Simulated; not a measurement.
C6H18MoN3O⁻, that is MoO(NMe2)3 with one electron more, relaxed as a singlet with RKS r2SCAN-D4/def2-SVP, starting from the r2SCAN-D4/def2-SVP geometry of the neutral doublet. Force threshold 0.03 eV/Å.

In the def2 sets Mo takes a core potential; there is no spin–orbit coupling. The highest occupied level of the relaxed charge -1 singlet lies above zero (up to 1.99 eV). By energy differences its removal costs 0.39 eV (each at its own geometry, to the charge 0 doublet, at PBE0-D4/def2-TZVP), and other spins of that charge weren't run. The relaxation made no stability test and no search for a lower SCF solution.

Start:

```xyz
29

Mo    0.8020    0.1292   -0.2482
O     2.3284    0.3658   -0.9818
N     0.1472    1.6905    0.7387
C    -1.2483    1.9671    1.0052
C     1.0456    2.6389    1.3674
H    -1.4767    1.9146    2.0892
H    -1.8945    1.2419    0.4858
H    -1.5309    2.9836    0.6603
H     2.0930    2.4019    1.1263
H     0.8440    3.6715    1.0174
H     0.9369    2.6377    2.4714
N     0.6954   -1.5009    0.8338
C    -0.5236   -2.2281    1.1168
C     1.8521   -2.0418    1.5205
H    -0.4336   -3.2957    0.8263
H    -1.3718   -1.7967    0.5625
H    -0.7729   -2.2040    2.1973
H     2.7589   -1.4729    1.2639
H     1.7265   -2.0121    2.6223
H     2.0263   -3.0995    1.2368
N    -0.5519   -0.1415   -1.6343
C    -0.6688   -1.4018   -2.3443
C    -1.0588    0.9713   -2.4166
H    -1.7293   -1.6243   -2.5796
H    -0.2741   -2.2293   -1.7358
H    -0.1139   -1.3908   -3.3051
H    -0.9596    1.9148   -1.8592
H    -0.5165    1.0844   -3.3780
H    -2.1311    0.8264   -2.6587
```

| step | energy (eV) | largest force component (eV/Å) | SCF passes |
| --- | --- | --- | --- |
| 1 | -14874.6502 | 1.374 | 26 |
| 2 | -14874.9348 | 0.844 | 30 |
| 3 | -14875.0101 | 0.582 | 25 |
| 4 | -14875.0310 | 0.223 | 23 |
| 5 (rejected) | -14875.0123 | 0.532 | 24 |
| 6 | -14875.0358 | 0.036 | 24 |
| 7 | -14875.0388 | 0.090 | 23 |
| 8 | -14875.0405 | 0.043 | 23 |
| 9 | -14875.0407 | 0.028 | 24 |

Force components are those of the run's own axes.

End:

```xyz
29

Mo    0.867    0.140   -0.268
O     2.229    0.341   -1.311
N     0.154    1.735    0.751
C    -1.200    2.210    0.859
C     1.056    2.579    1.486
H    -1.549    2.270    1.919
H    -1.885    1.535    0.322
H    -1.338    3.239    0.438
H     2.091    2.194    1.422
H     1.079    3.630    1.101
H     0.798    2.661    2.572
N     0.718   -1.540    0.849
C    -0.397   -2.437    0.995
C     1.842   -1.984    1.627
H    -0.174   -3.475    0.636
H    -1.263   -2.066    0.425
H    -0.718   -2.551    2.060
H     2.686   -1.276    1.533
H     1.611   -2.083    2.718
H     2.225   -2.986    1.307
N    -0.631   -0.154   -1.551
C    -0.758   -1.393   -2.287
C    -1.156    0.930   -2.351
H    -1.820   -1.635   -2.540
H    -0.348   -2.231   -1.704
H    -0.209   -1.364   -3.260
H    -1.054    1.887   -1.816
H    -0.619    1.034   -3.325
H    -2.236    0.791   -2.607
```

By distances, no bond broke or formed. The bond that changes most is Mo1–N12, from 1.96 to 2.02 Å (atoms count from 1).

No frequencies were taken in this run, so the end may be a saddle point.

Hardware: 2 threads of AMD EPYC 7R13 on a shared host and a share (18 GiB) of an NVIDIA H100 80GB HBM3. Wall time 30 s, peak host memory 0.91 GiB.
